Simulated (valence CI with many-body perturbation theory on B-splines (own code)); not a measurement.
Ds47+: one-electron terms

Computed by configuration interaction combined with many-body perturbation theory (CI+MBPT): three valence electrons over a frozen Dirac-Fock core [Kr] 4d10 4f14, radial functions for each j: 11 s, 11 p, 10 d, 8 f, 5 g, 2 h, with the one-electron correlation potential Σ1 (screened to all orders), the two-electron term Σ2, the three-electron term Σ3, Breit, model QED; selected single and double excitations, second order for the rest, scaled by the run's own slope (own B-spline code, finite nucleus).

No measured spectrum was set against this ion. As an estimate, large intervals hold to a few tenths of a per cent, small ones and those within an open d or f shell to about a per cent. The list stops below the first excitations out of the core. The start configuration was taken from a lighter ion of the sequence.

These are the spectroscopic orbitals of the CI (the correlating ones are not listed), shaped by the core and the other valence electrons. h is the expectation value of the core's Dirac-Fock operator, without the valence repulsion; Σ1 is computed up to l = 3 at one energy for each symmetry, that of its lowest orbital but kept below the first core excitation, so for empty shells it is not the orbital's own correlation shift; Breit and QED include the response of the core.

```tsv
Orbital	h (hartree)	Σ1 (cm⁻¹)	Breit (cm⁻¹)	QED (cm⁻¹)	⟨r⟩ (bohr)
5s1/2	-87.867	-28709	24147	17431	0.4372
6s1/2	-54.427	-10207	11193	8236	0.7047
7s1/2	-37.15	-5012	6050	4559	1.034
8s1/2	-26.992	-2897	3700	2803	1.425
9s1/2	-20.504	-1842	2431	1848	1.878
10s1/2	-16.105	-1249	1684	1282	2.394
5p1/2	-83.849	-29592	36589	3710	0.4403
6p1/2	-52.358	-10560	17108	1757	0.7159
7p1/2	-35.953	-5272	9266	991	1.051
8p1/2	-26.239	-3073	5725	615	1.448
9p1/2	-20	-1965	3788	408	1.908
10p1/2	-15.751	-1339	2637	284	2.430
5p3/2	-74.682	-20566	15098	3769	0.4972
6p3/2	-47.839	-8213	7431	1877	0.7856
7p3/2	-33.365	-4307	5054	1086	1.134
8p3/2	-24.616	-2582	3181	685	1.546
9p3/2	-18.915	-1682	2133	460	2.019
10p3/2	-14.99	-1161	1500	324	2.555
5d3/2	-68.602	-19241	12966	-510	0.5046
6d3/2	-44.635	-8149	6590	-246	0.8053
7d3/2	-31.471	-4410	3868	-140	1.166
8d3/2	-23.405	-2695	2467	-87.6	1.589
9d3/2	-18.093	-1778	1670	-58.6	2.075
5d5/2	-67.011	-17512	8680	149	0.5181
6d5/2	-43.814	-7540	4389	87.7	0.8215
7d5/2	-30.988	-4104	2642	55.3	1.185
8d5/2	-23.095	-2516	1681	36.8	1.612
9d5/2	-17.883	-1664	1137	25.6	2.100
5f5/2	-59.654	-16292	4894	-694	0.5222
6f5/2	-40.005	-7236	2653	-367	0.8409
7f5/2	-28.744	-3993	1584	-219	1.220
8f5/2	-21.658	-2472	1026	-142	1.662
5f7/2	-59.202	-15471	2626	-382	0.5273
6f7/2	-39.761	-6839	1345	-200	0.8470
7f7/2	-28.595	-3766	795	-118	1.228
8f7/2	-21.561	-2330	506	-75.8	1.670
5g7/2	-52.273		1426	-202	0.5135
6g7/2	-36.324		747	-140	0.8470
7g7/2	-26.592		419	-91.9	1.242
5g9/2	-52.191		226	-107	0.5153
6g9/2	-36.26		76.7	-77.8	0.8496
7g9/2	-26.547		30.5	-51.7	1.245
6h9/2	-34.867				0.7990
6h11/2	-34.843				0.7999
```

Among the shells of the start configuration 5s2 5p1, Σ1 is largest in size for 5p1/2, where it is 0.16 % of h.

Lowest root of each symmetry, sizes in configuration state functions:

```tsv
J	Parity	Roots	Reference	Variational	Second order	Change by selected CI (cm⁻¹)	Change by second order (cm⁻¹)
1/2	even	2	75	3684	7288	-3054	-1
3/2	even	3	123	6641	16451	-1853	-1
5/2	even	2	137	6534	21690	-2307	-4
1/2	odd	2	70	3603	7509	-3143	-1
3/2	odd	2	118	5173	10355	-2778	-1
```

Run time: the run behind this needed 1.7 min on one thread of Arm Neoverse V1. The host was shared with other jobs.
